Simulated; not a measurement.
Sum of <r^2> over all electrons (bohr^2) across the periodic table, neutral atoms in their NIST ground configurations, period by period with the f blocks last; some elements are not shown. Calculated with a radial shooting solver on a logarithmic mesh with Libxc functionals: scalar-relativistic Kohn-Sham, PBE, spin-unpolarised, spherical densities, finite nucleus; Fermi nuclear charge, rms radius of each element as measured or else 0.836 A^(1/3) + 0.57 fm.

He 2.51
Li 19.1  Be 16.8  B 16.4  C 14.7  N 13.1  O 11.8  F 10.7  Ne 9.83
Mg 28.2  Al 33.2  Si 32.7  P 31.2  S 29.4  Cl 27.7  Ar 26.2
K 48.7  Ca 52.8  Sc 50.0  Ti 47.2  V 44.7  Cr 39.7  Mn 40.5  Fe 38.7  Co 37.1  Ni 35.6  Cu 31.6  Zn 33.0  Ga 40.3  Ge 41.7  As 41.6  Se 41.0  Br 40.2  Kr 39.2
Rb 63.4  Sr 69.6  Zr 65.9  Nb 60.2  Mo 57.6  Tc 59.0  Ru 53.4  Rh 51.6  Pd 45.1  Ag 48.4  Cd 50.6  In 59.1  Sn 61.6  Sb 62.3  Te 62.2  I 61.7  Xe 61.0
Cs 88.4  Ba 96.7  Lu 74.3  Hf 73.0  Ta 71.4  W 69.8  Re 68.2  Os 66.7  Ir 65.3  Pt 61.5  Au 60.1  Hg 61.3  Tl 71.2  Pb 74.5  Bi 75.9  Po 76.5  At 76.5  Rn 76.3
Fr 101  Ra 110  Lr 104  Rf 88.8  Db 87.5  Sg 86.1  Bh 84.7  Hs 83.3
La 95.4  Ce 93.2  Pr 90.3  Nd 88.2  Pm 86.3  Sm 84.5  Eu 82.7  Gd 82.7  Tb 79.5  Dy 78.0  Ho 76.5  Er 75.1  Tm 73.7  Yb 72.4
Ac 111  Th 110  Pa 107  U 105  Np 103  Pu 98.2  Am 96.3  Cm 98.0  Bk 92.7  Cf 91.0  Es 89.4  Fm 87.9  Md 86.4  No 84.9

Timing: 105 timed runs behind this needed 0.03 to 3.7 s of wall time each (median 0.14 s), on one thread (processor not recorded).
